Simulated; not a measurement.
Minus the highest occupied eigenvalue as an estimate of the ionisation energy, Ce to Ce19+. The LB94 potential has the -1/r tail that LDA and GGA lack but no energy functional. All-electron calculation, scalar-relativistic Kohn-Sham, LB94 model potential, spin-polarised, spherical densities, finite nucleus; open shells are filled with parallel spins first (spin-orbit coupling, left out, can overturn this in heavy ions); Fermi nuclear charge, rms radius 4.8771 fm. Program: a radial shooting solver on a logarithmic mesh with Libxc functionals.

[
 {"species": "Ce", "configuration": "[Xe] 4f1 5d1 6s2", "HOMO": "6s down", "-e(HOMO) (eV)": "6.345", "<r> (bohr)": "4.13", "IE, NIST (eV)": "5.539", "kind": "exp."},
 {"species": "Ce+", "configuration": "[Xe] 4f1 5d2", "HOMO": "5d up", "-e(HOMO) (eV)": "12.059", "<r> (bohr)": "2.71", "IE, NIST (eV)": "10.96", "kind": "semi-emp."},
 {"species": "Ce2+", "configuration": "[Xe] 4f2", "HOMO": "4f up", "-e(HOMO) (eV)": "21.117", "<r> (bohr)": "1.14", "IE, NIST (eV)": "20.197", "kind": "semi-emp."},
 {"species": "Ce3+", "configuration": "[Xe] 4f1", "HOMO": "4f up", "-e(HOMO) (eV)": "37.815", "<r> (bohr)": "1.01", "IE, NIST (eV)": "36.91", "kind": "semi-emp."},
 {"species": "Ce4+", "configuration": "[Xe]", "HOMO": "5p", "-e(HOMO) (eV)": "67.111", "<r> (bohr)": "1.64", "IE, NIST (eV)": "65.6", "kind": "semi-emp."},
 {"species": "Ce5+", "configuration": "[Kr] 4d10 5s2 5p5", "HOMO": "5p down", "-e(HOMO) (eV)": "80.691", "<r> (bohr)": "1.60", "IE, NIST (eV)": "78", "kind": "semi-emp."},
 {"species": "Ce6+", "configuration": "[Kr] 4d10 5s2 5p4", "HOMO": "5p down", "-e(HOMO) (eV)": "94.910", "<r> (bohr)": "1.55", "IE, NIST (eV)": "91", "kind": "theory"},
 {"species": "Ce7+", "configuration": "[Kr] 4d10 5s2 5p3", "HOMO": "5p up", "-e(HOMO) (eV)": "110.24", "<r> (bohr)": "1.53", "IE, NIST (eV)": "106", "kind": "theory"},
 {"species": "Ce8+", "configuration": "[Kr] 4d10 5s2 5p2", "HOMO": "5p up", "-e(HOMO) (eV)": "125.29", "<r> (bohr)": "1.50", "IE, NIST (eV)": "125", "kind": "theory"},
 {"species": "Ce9+", "configuration": "[Kr] 4d10 5s2 5p1", "HOMO": "5p up", "-e(HOMO) (eV)": "140.89", "<r> (bohr)": "1.46", "IE, NIST (eV)": "140", "kind": "theory"},
 {"species": "Ce10+", "configuration": "[Kr] 4d10 5s2", "HOMO": "5s", "-e(HOMO) (eV)": "180.37", "<r> (bohr)": "1.32", "IE, NIST (eV)": "172", "kind": "theory"},
 {"species": "Ce11+", "configuration": "[Kr] 4d10 5s1", "HOMO": "5s up", "-e(HOMO) (eV)": "198.34", "<r> (bohr)": "1.30", "IE, NIST (eV)": "192.2", "kind": "semi-emp."},
 {"species": "Ce12+", "configuration": "[Kr] 4d10", "HOMO": "4d", "-e(HOMO) (eV)": "312.96", "<r> (bohr)": "0.720", "IE, NIST (eV)": "312", "kind": "theory"},
 {"species": "Ce13+", "configuration": "[Kr] 4d9", "HOMO": "4d down", "-e(HOMO) (eV)": "342.96", "<r> (bohr)": "0.709", "IE, NIST (eV)": "340", "kind": "theory"},
 {"species": "Ce14+", "configuration": "[Kr] 4d8", "HOMO": "4d down", "-e(HOMO) (eV)": "373.69", "<r> (bohr)": "0.698", "IE, NIST (eV)": "371", "kind": "theory"},
 {"species": "Ce15+", "configuration": "[Kr] 4d7", "HOMO": "4d down", "-e(HOMO) (eV)": "405.14", "<r> (bohr)": "0.687", "IE, NIST (eV)": "403", "kind": "theory"},
 {"species": "Ce16+", "configuration": "[Kr] 4d6", "HOMO": "4d down", "-e(HOMO) (eV)": "437.32", "<r> (bohr)": "0.677", "IE, NIST (eV)": "435", "kind": "theory"},
 {"species": "Ce17+", "configuration": "[Kr] 4d5", "HOMO": "4d up", "-e(HOMO) (eV)": "474.53", "<r> (bohr)": "0.668", "IE, NIST (eV)": "472", "kind": "theory"},
 {"species": "Ce18+", "configuration": "[Kr] 4d4", "HOMO": "4d up", "-e(HOMO) (eV)": "508.15", "<r> (bohr)": "0.659", "IE, NIST (eV)": "509", "kind": "theory"},
 {"species": "Ce19+", "configuration": "[Kr] 4d3", "HOMO": "4d up", "-e(HOMO) (eV)": "542.44", "<r> (bohr)": "0.650", "IE, NIST (eV)": "543", "kind": "theory"}
]

Reference values: NIST Atomic Spectra Database (exp. = measured, semi-emp. = semi-empirical, theory = theoretical value adopted there). Open shells are spherical and high-spin; term and fine-structure splittings are not resolved. Spin-orbit splitting is averaged out at the scalar-relativistic level.

Time and hardware: 20 timed runs behind this took 0.14 to 3.7 s of wall time each (median 0.17 s), on one thread (processor not recorded).
